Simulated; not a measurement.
Computed with an electronic-structure code.

A structure relaxed at PBE0-D4/def2-TZVP, charge 0, multiplicity 1:

```xyz
15

C     1.128   -0.364   -3.024
C     0.443   -0.649   -1.925
C     0.505    0.244   -0.747
O     1.145    1.260   -0.671
O    -0.258   -0.232    0.246
C    -0.277    0.554    1.442
C    -1.193   -0.125    2.424
H     1.740    0.530   -3.065
H     1.095   -1.006   -3.895
H    -0.180   -1.531   -1.841
H     0.744    0.638    1.824
H    -0.616    1.563    1.195
H    -0.841   -1.132    2.656
H    -2.207   -0.198    2.028
H    -1.228    0.448    3.353
```

**Question.** Give its formula and SMILES.

**Answer.** C5H8O2, `C=CC(=O)OCC`.

**Question.** Point group (tolerance 0.08 Å, 0.16 Å for H)?

**Answer.** Cs.

**Question.** Summarise the bond lengths by kind.

**Answer.** 3 × C–C 1.325 to 1.505 Å; 8 × C–H 1.083 to 1.093 Å; 3 × C–O 1.204 to 1.431 Å.

Wall time of a run on this molecule (15 atoms): PBE0-D4/def2-TZVP relaxation, 17 s. It ran on one NVIDIA H100 GPU, with 2 threads of AMD EPYC 7R13. The host and GPU were shared, so the time is rough. The program was a development build.
